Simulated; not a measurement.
All-electron atom: the bismuth ion Bi4+ in [Xe] 4f14 5d10 6s1.

Method: Dirac Kohn-Sham, PBE, spin-unpolarised, spherical densities, finite nucleus; Fermi nuclear charge, rms radius 5.5211 fm; computed with a radial shooting solver on a logarithmic mesh with Libxc functionals.

Energy parts (eV):
| part | energy |
|---|---|
| total | -586989.72 |
| kinetic | 685610.85 |
| electron-nucleus | -1484257.00 |
| Hartree | 222468.71 |
| exchange-correlation | -10812.29 |

Orbitals (lengths in bohr, moments of r in powers of bohr; r(max) is where P^2 peaks):
orbital  occ.  eigenvalue (eV)    r(max)   <1/r>       <r^4>
1s1/2       2        -90493.05  0.009661   103.2   3.333e-07
2s1/2       2        -16279.72   0.05643   25.57  0.00004750
2p1/2       2        -15650.50   0.04119   25.54  0.00002789
2p3/2       4        -13331.06   0.04902   20.24  0.00004565
3s1/2       2        -3960.583    0.1588   9.375    0.001711
3p1/2       2        -3674.492    0.1478   9.289    0.001478
3p3/2       4        -3155.180    0.1636   7.903    0.002122
3d3/2       4        -2683.614    0.1269   7.803    0.001385
3d5/2       6        -2573.500    0.1312   7.497    0.001542
4s1/2       2        -940.7243    0.3564   3.986     0.03716
4p1/2       2        -815.9782    0.3537   3.878     0.03901
4p3/2       4        -687.9945    0.3855   3.399     0.05502
4d3/2       4        -484.4258    0.3763   3.204     0.06281
4d5/2       6        -460.5312    0.3859   3.097     0.06951
4f5/2       6        -196.3866    0.3399   2.767      0.1012
4f7/2       8        -190.8936    0.3443   2.726      0.1069
5s1/2       2        -198.1843    0.7718   1.669      0.8588
5p1/2       2        -154.8729    0.8071   1.549       1.140
5p3/2       4        -130.1721    0.8831   1.374       1.670
5d3/2       4         -69.2775     1.013   1.107       4.147
5d5/2       6         -66.1675     1.043   1.069       4.698
6s1/2       1         -50.8642     1.781  0.6631       25.77

The highest occupied level is 6s1/2 at -50.864 eV. Summed over all electrons, <r^2> = 35.86 bohr^2, which gives a Langevin (diamagnetic) susceptibility term of -28.4 x 10^-6 cm^3/mol.

Timing: the run behind this took 0.21 s on one thread (processor not recorded).
